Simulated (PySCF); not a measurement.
Isomers C8H4Cl2O2:

A. isophthaloyl dichloride (O=C(Cl)c1cccc(C(=O)Cl)c1)
B. terephthaloyl chloride (SMILES O=C(Cl)c1ccc(C(=O)Cl)cc1)
C. phthaloyl dichloride (ClC(c1c(C(=O)Cl)cccc1)=O)

Spectrum 1. $^{1}$H NMR (500 MHz, computed): δ 8.73 (s, 4H). $^{13}$C{$^{1}$H} NMR (computed): δ 176.7 (C), 141.5 (C), 139.1 (CH).

Spectrum 2. $^{1}$H NMR (500 MHz, computed): δ 9.50 (s, 1H), 8.87 (d, 2H), 7.97 (t, 1H). $^{13}$C{$^{1}$H} NMR (computed): δ 176.4 (C), 145.7 (CH), 143.9 (CH), 137.3 (C), 134.6 (CH).

Spectrum 3. $^{1}$H NMR (500 MHz, computed): δ 8.25 (d, 2H), 7.93 (m, 2H). $^{13}$C{$^{1}$H} NMR (computed): δ 178.0 (C), 142.0 (C), 138.1 (CH), 137.1 (CH).

Non-relativistic Hamiltonian, fast rotation and ring inversion assumed for equivalent nuclei, one computed conformer, gas phase. Coordinates at the GFN2-xTB level; shielding tensors at PBE0/pcSseg-1 (GIAO); PySCF 2.14.0 with density-fitted response routines.

δ = σ(ref) − σ, references computed at the same level: TMS for $^{1}$H, $^{13}$C. Where no couplings were computed, multiplicities follow the n + 1 count of equivalent neighbours, and m marks all less simple cases (inequivalent or close neighbours, rings, F or P nearby). Shifts are as computed. Against solution values, carbons near 30 ppm lie about +3 ppm off and those near 130 ppm about +5 ppm; carbons on Cl a further +6 ppm. Of 1211 compounds with measured shifts, 218 miss one by over three times the rms of a fit or turn the order of signals round; such compounds aren't used in these exercises. Carbons bonded to Cl come out too deshielded.

Match each spectrum to its structure.

Results:

1–B, 2–A, 3–C.

- Spectrum 1 (B): 3 $^{13}$C signals; δC 139.1 is an aromatic CH; δH 8.73 is the hydrogen on an aromatic CH.
- Spectrum 2 (A): 5 $^{13}$C signals; δC 134.6 is an aromatic CH; δH 9.50 is the hydrogen on an aromatic CH.
- Spectrum 3 (C): 4 $^{13}$C signals; δC 138.1 is an aromatic CH; δC 137.1 is an aromatic CH.

Time and hardware: 3 timed runs behind this (PBE0/pcSseg-1 NMR shielding; inputs of 16 atoms) needed 92 s to 2.6 min of wall time each, on one thread of Intel Xeon Platinum 8259CL (where recorded). Some hosts were shared, so the times are rough.
